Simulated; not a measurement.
The numbers below are computed, except where a source is named.
Task: Valence configurations of Pu+ (all share [Rn]). Code: a radial shooting solver on a logarithmic mesh with Libxc functionals. Model: Dirac Kohn-Sham, LDA (Slater exchange, Perdew-Wang correlation), spin-unpolarised, spherical densities, finite nucleus; open shells fill j = l - 1/2 first; Fermi nuclear charge, rms radius 5.8948 fm. Order these by energy: 5f5 6d1 7p1; 5f6 7p1; 5f7; 5f4 7s1 7p2; 5f5 7s2; 5f5.5 7s1.5; 5f5.5 7s1 7p0.5; 5f5 6d1 7s1; 5f6 6d1; 5f6 7s1.

Result: From the lowest, in eV above it: 5f6 7s1 0.000; 5f5.5 7s1.5 0.027; 5f5 7s2 0.908; 5f5.5 7s1 7p0.5 1.741; 5f6 6d1 1.923; 5f5 6d1 7s1 2.137; 5f7 2.937; 5f6 7p1 3.252; 5f5 6d1 7p1 5.605; 5f4 7s1 7p2 13.758. NIST lists [Rn] 5f6 7s1 as the ground configuration; this level of theory agrees among the configurations tried. The energies are those of spherical spin-averaged densities, not of single terms.

Timing: 10 timed runs behind this needed 0.18 to 0.2 s of wall time each (median 0.2 s), on one thread (processor not recorded).
